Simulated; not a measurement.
Reactions of C2H8GeO3, SMILES `C[O][GeH]([OH])[O]C`.

Program: an electronic-structure code. Geometries: PBE0-D4/def2-TZVP. ΔE: electronic, gas phase. CCSD(T)/CBS is the MP2 limit (def2-TZVPP, def2-QZVPP) plus CCSD(T) − MP2 in def2-TZVPP, frozen cores. This one scheme is used for every species. Functionals use def2-TZVPP. Open shells (•) are unrestricted, without spin–orbit coupling. For Ge outer-core shells are correlated without core-valence functions, which leaves a few kJ/mol of doubt a bond. Scalar relativity is left out up to krypton. Each species was taken in one conformer, which may not be the lowest.

| reaction | CCSD/CBS(def2) (kcal/mol) | HF/CBS(def2) (kcal/mol) | MP2/CBS(def2) (kcal/mol) | B2PLYP (kcal/mol) |
| --- | --- | --- | --- | --- |
| `C[O][GeH]([OH])[O]C` + H–F → `C[O][GeH]([OH])[F]` + CH₃OH | -6.9 | -11.4 | -5.6 | -8.8 |
| `C[O][GeH]([OH])[O]C` → `C[O][Ge][O]C` + H₂O | 18.7 | 22.7 | 19.6 | 16.5 |
| `C[O][GeH]([OH])[O]C` → `[CH2]` (triplet) + `C[O][GeH]([OH])[OH]` | 87.9 | 57.4 | 92.4 | 88.9 |
| `C[O][GeH]([OH])[O]C` + `C[O][Ge][OH]` → `C[O][Ge][O]C` + `C[O][GeH]([OH])[OH]` | 0.2 | -0.3 | 0.1 | -0.3 |
| `C[O][GeH]([OH])[O]C` + `CC(C)N` → `C[O][GeH]([NH]C(C)C)[O]C` + H₂O | 7.8 | 12.4 | 6.7 | 10.0 |
| `C[O][GeH]([OH])[O]C` + H₂O → `C[O][GeH]([OH])[OH]` + CH₃OH | 0.6 | -1.5 | 1.2 | -0.4 |
| `C[O][GeH]([OH])[O]C` → `C[O][GeH][OH]`• + `C[O]`• | 101.4 | 70.6 | 112.2 | 95.0 |
| `C[O][GeH]([OH])[O]C` + ethanol → `CC[O][GeH]([O]C)[O]C` + H₂O | -0.3 | 1.5 | -0.9 | 0.9 |
| `C[O][GeH]([OH])[O]C` → CH₃OH + `C[O][Ge][OH]` | 19.1 | 21.5 | 20.7 | 16.4 |
| `C[O][GeH]([OH])[O]C` + HCl → `C[O][GeH]([OH])[Cl]` + CH₃OH | -8.4 | -9.8 | -8.8 | -8.9 |

(1) Give the CCSD(T)/CBS values in the same order. (Best estimate.)

Largest T1 diagnostic: 0.019, for `C[O]`•.

Results:

(1) Computed: -6.3, 18.3, 90.6, 0.2, 7.1, 1.0, 103.5, -0.6, 19.1, -8.2 kcal/mol.

Wall times of runs on species here (2 to 24 atoms): PBE0-D4/def2-TZVPP single point (17 runs), 0.15 to 4 s each on 2 to 6 threads, plus one NVIDIA H100 GPU for 3 of the runs; PBE0-D4/def2-TZVP vibrational analysis (12 runs), 0.8 s to 3.4 min each on 2 to 4 threads. They ran on various AMD EPYC, Arm Neoverse and Intel Xeon processors (where recorded). Some hosts and some GPUs were shared with other jobs. The program was a development build.
